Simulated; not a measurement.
Results of a calculation; reference values are marked as such.
Rh2+, 43 electrons, occupied as [Kr] 4d6 4f1 (not the ground configuration).

Code: a radial shooting solver on a logarithmic mesh with Libxc functionals. Model: Dirac Kohn-Sham, PBEsol, spin-unpolarised, spherical densities, finite nucleus; open shells fill j = l - 1/2 first; Fermi nuclear charge, rms radius 4.4945 fm.

Energy parts (hartree):
part                        energy
total                  -4780.69147
kinetic                 4983.69126
electron-nucleus      -11529.66588
Hartree                 1900.63620
exchange-correlation    -135.35305

Orbitals (lengths in bohr, moments of r in powers of bohr; r(max) is where P^2 peaks; r(90%) holds 90 % of the orbital's charge):
orbital  occ.  eigenvalue (hartree)  r(90%)      <r>   r(max)
1s1/2       2             -846.8126  0.0585  0.03264  0.02118
2s1/2       2             -123.7274   0.219   0.1416   0.1200
2p1/2       2             -114.6619   0.197   0.1203  0.09295
2p3/2       4             -109.3522   0.204   0.1252  0.09703
3s1/2       2             -23.03456   0.576   0.3907   0.3518
3p1/2       2             -19.48648   0.578   0.3832   0.3383
3p3/2       4             -18.57257   0.594   0.3940   0.3480
3d3/2       4             -12.28519   0.585   0.3684   0.2896
3d5/2       6             -12.10483   0.590   0.3718   0.2924
4s1/2       2              -4.13468    1.41   0.9729   0.8793
4p1/2       2              -3.04582    1.54    1.045   0.9236
4p3/2       4              -2.89773    1.58    1.074   0.9480
4d3/2       4              -1.24871    2.12    1.366    1.106
4d5/2       2              -1.23070    2.14    1.379    1.116
4f5/2       1              -0.23154    8.02    5.386    4.950
4f7/2       0              -0.23152    8.02    5.387    4.951

The highest occupied level is 4f5/2 at -6.301 eV. The electron density at the nucleus is 1.208e+05 e/bohr^3.

Timing: the calculation behind this took 0.12 s (wall time) on one thread (processor not recorded).
